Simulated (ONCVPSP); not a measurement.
Building the ONCV potential for Np (PBE, scalar-relativistic).

ONCVPSP 4.0.1 input, shortened (lines: element, Z, core and valence counts, functional; n l f; lmax; l rc ep ncon nbas qcut; lloc lpopt rc5 dvloc0; l nproj debl; icmod fcfact rcfact), PBE, scalar-relativistic:

```
  Np 93.00   13    5        4      upf
    1    0    2.00
    2    0    2.00
    2    1    6.00
    3    0    2.00
    3    1    6.00
    3    2   10.00
    4    0    2.00
    4    1    6.00
    4    2   10.00
    4    3   14.00
    5    0    2.00
    5    1    6.00
    5    2   10.00
    5    3    4.00
    6    0    2.00
    6    1    6.00
    6    2    1.50
    7    0    1.50
    3
    0    2.45    0.00    3    6    5.60
    1    2.45    0.00    4    8    5.60
    2    3.65    0.00    4    8    4.00
    3    1.10    0.00    4    8    8.80
    4    5    0.95    0.00
    0    2    2.40
    1    2    1.40
    2    3    2.80
    3    2    1.70
    3    3.50    1.80
```

Results:

```json
{"Cutoffs needed": "199 Ha and 230 Ha (the cutoffs (Ha) at which the residual kinetic energy of the hardest occupied pseudo-wave falls to 1 and 0.1 mHa per electron)", "Ghost test": "ghosts flagged at negative energy: s at -430.2 eV, p at -201.3 eV; GHOST(+) flagged for d at 117.6 eV; a true bound ghost makes a file unfit for plane-wave use", "Largest excitation error": "-101 meV (all-electron minus pseudo) for 5f5 6s2 6p6 6d0 7s2, out of 4 test configurations", "rms error of d²Exc/dni dnj": "4.95 mHa without and 2.54 mHa with the model core"}
```

Generation and tests took about 9.8 s on one core of a shared server CPU.
